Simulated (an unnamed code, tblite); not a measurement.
Forces on [Cu(dth)(H2O)2]2+ (C₄H₁₄CuO₂S₂²⁺) at its PBE-D4/def2-SVP geometry. Charge 2, multiplicity 2.

The xTB rows come from tblite.

GFN2-xTB (tblite), largest force 0.90 eV/Å:

```xyz
23
positions Å, forces eV/Å
Cu    0.878    0.340    0.781    0.314    0.126    0.273
S    -0.187   -1.681    0.276   -0.355   -0.302    0.079
C    -1.468   -1.780    1.566   -0.188   -0.059    0.177
C    -1.124   -1.261   -1.253   -0.159   -0.280   -0.326
C    -1.682    0.150   -1.250   -0.417    0.054   -0.190
S    -0.432    1.431   -0.819   -0.060    0.140   -0.447
C     0.672    1.476   -2.266    0.132    0.041   -0.225
H    -2.050   -2.708    1.390    0.298    0.550    0.131
H    -0.930   -1.866    2.530   -0.378    0.032   -0.542
H    -2.136   -0.899    1.574    0.434   -0.551   -0.035
H    -1.928   -2.020   -1.363    0.343    0.449    0.071
H    -0.400   -1.441   -2.075   -0.374    0.186    0.396
H    -2.492    0.294   -0.505    0.429   -0.163   -0.347
H    -2.106    0.424   -2.240    0.254   -0.214    0.464
H     1.019    0.471   -2.570   -0.245    0.623    0.210
H     1.531    2.112   -1.979   -0.490   -0.374   -0.237
H     0.118    1.963   -3.095    0.350   -0.299    0.441
O     1.995    2.039    1.000    0.485    0.736    0.150
H     1.649    2.938    1.178    0.132   -0.569   -0.060
H     2.954    2.065    1.197   -0.537   -0.089   -0.096
O     1.784   -0.557    2.375    0.472   -0.356    0.673
H     2.053   -0.092    3.194   -0.168   -0.197   -0.487
H     2.284   -1.399    2.354   -0.272    0.515   -0.075
```

PBE-D4/def2-TZVP (unnamed code), largest force 0.41 eV/Å:

```
Cu -0.293 -0.113 -0.262
S -0.138 0.202 -0.007
C -0.135 -0.038 0.118
C 0.030 -0.236 -0.123
C -0.209 0.166 -0.035
S 0.074 -0.228 -0.056
C 0.089 0.023 -0.158
H 0.170 0.258 0.029
H -0.170 0.018 -0.257
H 0.213 -0.257 -0.007
H 0.211 0.217 0.061
H -0.197 0.079 0.231
H 0.239 -0.061 -0.194
H 0.149 -0.076 0.262
H -0.105 0.298 0.106
H -0.231 -0.176 -0.102
H 0.136 -0.141 0.241
O 0.217 0.292 0.116
H 0.008 -0.170 -0.027
H -0.144 -0.053 -0.031
O 0.240 -0.110 0.281
H -0.063 -0.035 -0.139
H -0.091 0.140 -0.049
```

PBE0-D4/def2-TZVP (unnamed code), largest force 0.82 eV/Å:

```
Cu -0.217 -0.083 -0.190
S -0.466 0.325 -0.102
C -0.158 -0.082 0.124
C 0.133 -0.324 -0.045
C -0.171 0.308 0.015
S 0.028 -0.497 -0.298
C 0.075 0.053 -0.195
H 0.322 0.490 0.075
H -0.292 0.036 -0.472
H 0.383 -0.451 -0.015
H 0.396 0.403 0.097
H -0.367 0.135 0.416
H 0.428 -0.109 -0.363
H 0.260 -0.145 0.491
H -0.187 0.526 0.195
H -0.423 -0.318 -0.169
H 0.276 -0.260 0.453
O 0.432 0.605 0.324
H 0.192 -0.635 -0.134
H -0.651 -0.056 -0.144
O 0.587 -0.200 0.534
H -0.211 -0.294 -0.566
H -0.366 0.572 -0.030
```

Wall time of the runs with 23 atoms in the input: PBE-D4/def2-TZVP single point in the unnamed code, 15 s on 4 threads; PBE0-D4/def2-TZVP single point in the unnamed code, 57 s on 4 threads. They ran on Intel Xeon Platinum 8488C. The times give a sense of scale, and aren't a controlled comparison. The hosts were shared, so the times are rough. The unnamed code was a development build.
